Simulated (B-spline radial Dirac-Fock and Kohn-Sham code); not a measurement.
# Widths and yields of inner-shell holes in Cf⁵⁺

System: Cf⁵⁺, [Rn] 5f7, inside a Watson sphere of charge -5 and radius 1.8 Å (a model of the Madelung potential; inside it an electron's potential energy is raised by 40.0 eV).

The computed values come from an atomic code on a B-spline grid: one-electron (LDA, Dirac) transition rates at Dirac-Fock energies.

Partial widths are in eV. Coster-Kronig decay leaves a hole in the same principal shell; its rates are the weakest part of the model, often 1.5 to 2.5 times too large and more for N holes. Holes without an open Auger channel, or with an unreliable SCF state, are not listed.

| hole | radiative | Auger | Coster-Kronig | total | fluorescence yield | lifetime (fs) |
| --- | --- | --- | --- | --- | --- | --- |
| K | 117 | 2.31 | 0 | 119 | 0.981 | 0.00552 |
| L1 | 3.41 | 2.34 | 11.4 | 17.2 | ? | ? |
| L2 | 5.81 | 3.15 | 2.50 | 11.5 | 0.507 | 0.0574 |
| L3 | 4.81 | 4.93 | 0 | 9.74 | 0.494 | 0.0676 |
| M1 | 0.173 | 1.81 | 18.3 | 20.2 | 0.00855 | 0.0325 |
| M2 | 0.183 | 1.91 | 13.6 | 15.7 | 0.0116 | 0.0419 |
| M3 | 0.206 | 2.80 | 8.73 | 11.7 | 0.0176 | 0.0561 |
| M4 | 0.276 | 3.85 | 0.399 | 4.52 | 0.0610 | 0.145 |
| M5 | 0.253 | 4.15 | 0 | 4.40 | 0.0575 | 0.150 |
| N1 | 0.0115 | 0.558 | 14.2 | 14.7 | 0.000779 | 0.0447 |
| N2 | 0.0137 | 0.603 | 11.4 | 12.0 | 0.00113 | 0.0546 |
| N3 | 0.00944 | 0.696 | 8.58 | 9.28 | 0.00102 | 0.0709 |
| N4 | 0.00631 | 0.820 | 5.34 | 6.17 | 0.00102 | 0.107 |
| N5 | 0.00484 | 0.939 | 5.61 | 6.56 | 0.000737 | 0.100 |
| N6 | 0.000225 | 0.543 | 0 | 0.543 | 0.000415 | 1.21 |
| N7 | 0.000201 | 0.649 | 0 | 0.649 | 0.000309 | 1.01 |

Q: What are the fluorescence yield and the lifetime of the L1 hole?

A: The yield is the radiative width over the total, 0.199, and the lifetime is ħ/Γ = 0.0383 fs.
